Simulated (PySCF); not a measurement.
**Structure from NMR data**

Molecular formula: C5H5NO. Simulated spectra:

1H NMR (400 MHz, computed): δ 8.33 (d, 1H), 7.79 (m, 1H), 6.96 (m, 1H), 6.86 (d, 1H), 5.62 (br s, 1H).

13C{1H} NMR (computed): δ 170.8 (C), 156.0 (CH), 146.2 (CH), 121.4 (CH), 112.5 (CH).

Method: structure optimised with PBE0-D3(BJ)/def2-TZVP, B97-2/pcSseg-2 with gauge-including orbitals, in PySCF 2.14.0 with density-fitted response routines (non-relativistic Hamiltonian, no solvent model, single conformer).

δ = σ(ref) − σ, references computed at the same level: 1H (σref 31.64), 13C (σref 185.38) against TMS.

**Question.** Which candidate is it?
A. [O-][n+]1ccccc1
B. Oc1cccnc1
C. Oc1ccccn1
D. Oc1ccncc1

**Answer.** C. 

- The formula gives 4 degrees of unsaturation (1 ring in the answer).
- 5 carbon signals for 5 carbons: no two carbons are equivalent.
- Carbon types of the structure: 1 × C, 4 × CH, leaving 1 H on heteroatoms.
- δC 170.8: aromatic carbon bearing oxygen; σ withdrawal by the attached heteroatom moves it downfield of the ring CH carbons.
- δC 156.0: aromatic CH next to a ring nitrogen; the adjacent pyridine-type nitrogen withdraws density from it.
- δC 146.2, 121.4, 112.5: aromatic CH.
- δH 8.33: hydrogen on an aromatic CH next to a ring nitrogen; ring current plus the neighbouring ring nitrogen.
- δH 5.62: hydrogen on a phenol-type oxygen; exchangeable; this is the value without hydrogen bonding to other molecules.

The others: Oc1cccnc1 has carbons computed at 160.3, 149.3, 142.6, 130.1, 126.7; Oc1ccncc1 would give 3 carbon signals, not 5; [O-][n+]1ccccc1 would give 3 carbon signals, not 5.

Exchangeable OH/NH protons stand at their gas-phase positions; hydrogen bonding in a real sample shifts them, mostly to higher δ. Shifts are as computed. Against solution values, carbons near 30 ppm lie about +3 ppm off and those near 130 ppm about +7 ppm. Of 1211 compounds with measured shifts, 218 miss one by over three times the rms of a fit or turn the order of signals round; such compounds aren't used in these exercises. No couplings were computed; multiplicities are counted from neighbouring protons, with m where these are inequivalent, close in shift, in a saturated or five-membered ring or joined by F or P, and br s for small geminal =CH2 splittings.

Cost: 4 timed runs behind this (B97-2/pcSseg-2 NMR shielding; inputs of 12 atoms) took 40 to 51 s of wall time each, on one thread of Arm Neoverse V1. The hosts were shared with other jobs, which can slow a run.
